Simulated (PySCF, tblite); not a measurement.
Isomers of C3H7F3O2Si2, one GFN2-xTB conformer each. Single-point energies are computed at PBE0/pcSseg-1 (PySCF, gas phase, no added dispersion term), electronic only.

Task: Rank them by PBE0/pcSseg-1 energy, lowest first (kcal/mol).
A. `[CH3:1][SiH2:2][Si@@H:3]([O:4][CH:5]=[O:6])[C:7]([F:8])([F:9])[F:10]` with C1–Si2–Si3–O4 99°, Si2–Si3–O4–C5 -49°, Si3–O4–C5–O6 2°
B. `[OH:1][SiH:2]([OH:3])[C@@H:4]1[CH2:5][Si@@H:6]1[C:7]([F:8])([F:9])[F:10]` with H–O1–Si2–O3 -42°, O1–Si2–O3–H 176°, O1–Si2–C4–C5 20°

Result: B (0.0), A (6.0).

As drawn, the lower has a three-membered ring and an O–H bond, which the higher lacks; the higher has a C=O bond, a C(=O)–O unit and an Si–Si bond, which the lower lacks. GFN2-xTB itself gives, in the same order: 0.0, 0.4. Both levels put the same isomer lowest.

Task: Which frontier levels, dipoles and rotational constants go with these structures?

Result: 
```json
{"SMILES": "O[SiH](O)[C@@H]1C[Si@@H]1C(F)(F)F", "HOMO (eV, PBE0/pcSseg-1)": "-7.39", "LUMO (eV)": "-0.19", "dipole (D)": "3.32", "A, B, C (MHz)": "1423, 697.0, 609.0"}
{"SMILES": "C[SiH2][Si@@H](OC=O)C(F)(F)F", "HOMO (eV, PBE0/pcSseg-1)": "-8.74", "LUMO (eV)": "-0.93", "dipole (D)": "1.94", "A, B, C (MHz)": "1311, 685.3, 517.4"}
```

Task: What happens when harmonic zero-point energies from GFN2-xTB frequencies are added?

Result: 
```json
{"SMILES": "O[SiH](O)[C@@H]1C[Si@@H]1C(F)(F)F", "ZPE (kcal/mol)": "63.2", "electronic (kcal/mol)": "0.0", "with ZPE (kcal/mol)": "0.0"}
{"SMILES": "C[SiH2][Si@@H](OC=O)C(F)(F)F", "ZPE (kcal/mol)": "61.2", "electronic (kcal/mol)": "6.0", "with ZPE (kcal/mol)": "4.0"}
```

The zero-point energies span 2.0 kcal/mol. The order is unchanged.

Wall-clock times with 17 atoms in the input: PBE0/pcSseg-1 NMR shielding in PySCF (2 runs), 84 to 85 s each. They ran on one thread of Arm Neoverse N1 or Intel Xeon at 2.7 GHz. Each time covers all that its run computed. The hosts were shared with other jobs, which can slow a run.
